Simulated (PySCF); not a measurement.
Where the electron goes

C₄H₃F₃O₂.
Z-matrix (Å and degrees, GFN2-xTB geometry), rows numbered from 1:
```
O 
C   1  1.1925
O   2  1.3278  1  126.16
C   3  1.4281  2  116.73  1     0.17
C   4  1.5011  3  111.88  2    66.83
F   5  1.3450  4  115.34  3    59.97
C   5  1.3285  4  125.49  3  -119.19
F   7  1.3188  5  125.65  4  -179.37
F   7  1.3211  5  123.21  4    -2.36
H   2  1.1014  1  125.35  3  -179.87
H   4  1.0945  3  110.07  2   -54.49
H   4  1.0928  3  104.74  2  -173.83
```

Computed, not measured: TDDFT B3LYP/def2-SVPD, vertical, gas phase, core orbitals frozen in the response in PySCF.

Kohn–Sham orbitals with the atoms that hold most of them (Löwdin shares over 4%, at most four atoms; ? is withheld):

```csv
orbital,ε (eV),atoms
HOMO-3,-10.74,"O3 42%, C4 17%, O1 10%, C2 8%"
HOMO-2,-9.42,"O3 43%, O1 31%, C2 8%, C4 7%"
HOMO-1,-8.66,?
HOMO,-7.49,"C5 29%, C7 24%, F6 12%, F9 9%"
LUMO,-0.71,?
LUMO+1,-0.41,"C7 30%, C5 23%, C4 9%, F8 8%"
LUMO+2,0.13,"C7 20%, C5 16%, C4 12%, C2 9%"
```

Q: Give the leading atoms of the LUMO.

A: C2 (bonded to 2 O and H) 40%; O1 (bonded to C) 31%; O3 (bonded to 2 C) 16%; H10 (bonded to C) 8%. By element: oxygen 48%, carbon 40% or more, hydrogen 8% or more.

Q: Give the leading atoms of the HOMO-1.

A: O1 (bonded to C) 61%; C2 (bonded to 2 O and H) 11%; O3 (bonded to 2 C) 10%; H10 (bonded to C) 5%. By element: oxygen 71%, carbon 11% or more, hydrogen 5% or more.

Q: The HOMO–LUMO gap is 6.78 eV. Where does the response calculation put the lowest singlet, and from which orbitals?

A: S1 is at 5.61 eV (f = 0.0018), 1.17 eV below the gap, made of HOMO→LUMO (72%), HOMO-1→LUMO (27%). 

Next come S2 at 6.29 eV (f 0.0046), HOMO-1→LUMO (69%), HOMO→LUMO (27%); S3 at 6.58 eV (f 0.012), HOMO→LUMO+2 (80%), HOMO→LUMO+3 (8%); S4 at 6.86 eV (f 0.111), HOMO→LUMO+1 (59%), HOMO→LUMO+4 (14%), HOMO-1→LUMO+1 (10%); S5 at 7.11 eV (f 0.028), HOMO→LUMO+3 (42%), HOMO→LUMO+4 (22%), HOMO-1→LUMO+1 (16%).

One conformer stands for the species.

Run time: the TDDFT B3LYP/def2-SVPD run behind this (12 atoms in its input) took 73 s of wall time on one thread (processor not recorded).
